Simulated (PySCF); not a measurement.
Zero-point energy (kcal/mol) of eight silicon and germanium compounds: PBE-D3(BJ) beside PBE0-D3(BJ), computed with PySCF for isolated molecules in the bases named; differences from unrounded values. The eight are the first of their class met in an unordered collection, after screening for sound electronic states; none was chosen by its value. Each level has its own optimised geometry.

```json
[
 {"molecule": "C₂H₅ClO₂Si, SMILES CC(O[SiH2]Cl)=O", "basis": "def2-SVP", "PBE0-D3(BJ)": "44.89"},
 {"molecule": "BGeH₅O₂S, SMILES OB(O)[S][GeH3]", "basis": "def2-SVP", "PBE0-D3(BJ)": "37.94"},
 {"molecule": "C3H9NSi, SMILES [SiH3][C@H]1CCN1", "basis": "def2-SVP", "PBE0-D3(BJ)": "72.00"},
 {"molecule": "C2H8O2Si, SMILES CO[Si@@H](C)O", "basis": "def2-SVP", "PBE0-D3(BJ)": "64.45"},
 {"molecule": "CH6ClFSi2, SMILES F[Si@]([SiH3])(Cl)C", "basis": "def2-SVP", "PBE0-D3(BJ)": "41.90"},
 {"molecule": "Si(F)2(Br)(NH2) (BrF2H2NSi), SMILES N[Si](F)(F)Br", "basis": "def2-SVP", "PBE0-D3(BJ)": "21.01"},
 {"molecule": "C4H13NSi, SMILES CCN[SiH](C)C", "basis": "def2-SVP", "PBE0-D3(BJ)": "103.70"},
 {"molecule": "C2H11NSi3, SMILES [SiH3]N1[SiH2]CC[SiH2]1", "basis": "def2-SVP", "PBE0-D3(BJ)": "76.45"}
]
```

### Question
Estimate the PBE-D3(BJ) values and say how PBE-D3(BJ) differs from PBE0-D3(BJ) over the set. (The exact figures need the calculation; the answer reports its results.)

### Answer

| molecule | PBE-D3(BJ) | difference |
|---|---|---|
| C₂H₅ClO₂Si, SMILES CC(O[SiH2]Cl)=O | 43.22 | -1.67 |
| BGeH₅O₂S, SMILES OB(O)[S][GeH3] | 36.49 | -1.46 |
| C3H9NSi, SMILES [SiH3][C@H]1CCN1 | 69.47 | -2.53 |
| C2H8O2Si, SMILES CO[Si@@H](C)O | 62.30 | -2.16 |
| CH6ClFSi2, SMILES F[Si@]([SiH3])(Cl)C | 40.59 | -1.32 |
| Si(F)2(Br)(NH2) (BrF2H2NSi), SMILES N[Si](F)(F)Br | 20.39 | -0.62 |
| C4H13NSi, SMILES CCN[SiH](C)C | 100.49 | -3.21 |
| C2H11NSi3, SMILES [SiH3]N1[SiH2]CC[SiH2]1 | 73.93 | -2.52 |
PBE-D3(BJ) lies below PBE0-D3(BJ) in 8 and above it in 0 of the eight; the mean signed difference is -1.94 and the largest -3.21 kcal/mol.
